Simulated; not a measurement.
A set of 12 reactions (substitution), with CCSD(T)/CBS values in kJ/mol:

| reaction | ΔE |
| --- | --- |
| `N#C[SiH2]CF` + HI → `FCI` + `N#C[SiH3]` | 25.5 |
| `FBC1(F)C=N1` + NH₃ → `NC1(F)C=N1` + `BF` | 59.2 |
| `FC(F)CCC(F)F` + `OCF` → `FCOCC(F)F` + `CC(F)F` | 42.6 |
| `BS[C]1=[CH][AlH]1` + HBr → `Br[C]1=[CH][AlH]1` + `BS` | 17.4 |
| `CC=C=N` + H–F → `N=C=CF` + CH₄ | 85.6 |
| `C[S][GeH]([CH3])[Cl]` + `C=C(O)C=N` → `C=C(C=N)OC` + `[CH3][GeH]([SH])[Cl]` | 60.8 |
| `FCCCCl` + HCl → `ClCCCCl` + H–F | -22.6 |
| `CC(C)(C)CO` + H₂S → `CC(C)(C)CS` + H₂O | -39.7 |
| `CC#CC(F)(F)F` + `OC=S` → `CC#COC=S` + `FC(F)F` | 76.3 |
| `C[Se]C` + `NC(O)O` → `CNC(O)O` + `C[SeH]` | 38.0 |
| `CCCC#CCCCC` + `O[SiH3]` → `CCCO[SiH3]` + `C#CCCCC` | 62.2 |
| `CCB1CC1` + `[OH][Sn]([OH])([F])[F]` → `C[O][Sn]([OH])([F])[F]` + `CB1CC1` | 48.3 |

Computed with an electronic-structure code on PBE0-D4/def2-TZVP structures; ΔE is electronic, products minus reactants. CBS: MP2 limit from def2 TZ/QZ plus the TZ coupled-cluster correction, frozen cores. This one scheme is used for every species. Functionals use def2-TZVPP. B3LYP here is the variant with VWN-RPA as its local correlation; programs differ in this. def2 core potentials past Kr. For Br, Ge, I, Se, Sn outer-core shells are correlated without core-valence functions, which leaves a few kJ/mol of doubt a bond. Scalar relativity is left out up to krypton. One conformer a species, not always the lowest.

**Question.** Give the mean, mean absolute and largest difference (level minus CCSD(T)/CBS, kJ/mol) for: r2SCAN-D4, PBE0-D4, B2PLYP, r2SCAN, PBE0, B3LYP, HF/def2-TZVPP, MP2/def2-TZVPP, CCSD/def2-TZVPP, CCSD(T)/def2-TZVPP, HF/def2-QZVPP, SCS-MP2/def2-QZVPP, HF/CBS(def2), CCSD/CBS(def2). (Best estimate.)

**Answer.** The calculation gave: 
```json
{"level": "r2SCAN-D4", "mean": "0.0", "mean absolute": "4.7", "largest": "-14.5"}
{"level": "PBE0-D4", "mean": "0.1", "mean absolute": "3.8", "largest": "-7.7"}
{"level": "B2PLYP", "mean": "-1.6", "mean absolute": "5.0", "largest": "-11.7"}
{"level": "r2SCAN", "mean": "-0.2", "mean absolute": "5.1", "largest": "-15.4"}
{"level": "PBE0", "mean": "-0.2", "mean absolute": "4.6", "largest": "-10.3"}
{"level": "B3LYP", "mean": "-2.9", "mean absolute": "8.6", "largest": "-21.3"}
{"level": "HF/def2-TZVPP", "mean": "-4.7", "mean absolute": "13.2", "largest": "23.6"}
{"level": "MP2/def2-TZVPP", "mean": "1.4", "mean absolute": "3.4", "largest": "8.0"}
{"level": "CCSD/def2-TZVPP", "mean": "-0.8", "mean absolute": "4.8", "largest": "9.9"}
{"level": "CCSD(T)/def2-TZVPP", "mean": "-0.7", "mean absolute": "3.4", "largest": "6.9"}
{"level": "HF/def2-QZVPP", "mean": "-4.8", "mean absolute": "13.1", "largest": "23.1"}
{"level": "SCS-MP2/def2-QZVPP", "mean": "-0.6", "mean absolute": "1.5", "largest": "-2.9"}
{"level": "HF/CBS(def2)", "mean": "-4.8", "mean absolute": "13.1", "largest": "23.1"}
{"level": "CCSD/CBS(def2)", "mean": "-0.1", "mean absolute": "1.4", "largest": "3.0"}
```

The largest T1 diagnostic in the set is 0.018, for `OC=S` (customary mark 0.02).

CCSD(T)/CBS is a level of theory with its own doubt, and the functionals carry their triple-zeta basis error, so these figures describe this set and don't rank the functionals.

Wall-clock times of runs on species here (2 to 25 atoms): PBE0-D4/def2-TZVPP single point (47 runs), 0.15 to 7.5 s each on 2 to 4 threads, plus one NVIDIA H100 GPU for 7 of the runs; r2SCAN-D4/def2-TZVPP single point (47 runs), 0.45 to 9 s each on 2 to 4 threads, plus one NVIDIA H100 GPU for 7 of the runs; CCSD(T)/def2-QZVPP single point (14 runs), 0.75 s to 5.9 min each on 2 to 4 threads, plus one NVIDIA H100 GPU for one of the runs; MP2/def2-QZVPP single point (33 runs), 3.4 to 40 s each on 2 to 4 threads, plus one NVIDIA H100 GPU for 8 of the runs; CCSD(T)/def2-TZVPP single point (47 runs), 0.25 s to 12 min each on 2 to 4 threads, plus one NVIDIA H100 GPU for 9 of the runs; PBE0-D4/def2-TZVP vibrational analysis (38 runs), 0.8 s to 3.9 min each on 2 to 4 threads, plus one NVIDIA H100 GPU for 5 of the runs. They ran on various AMD EPYC, Arm Neoverse and Intel Xeon processors (where recorded). Some hosts and some GPUs were shared with other jobs. The program was a development build.
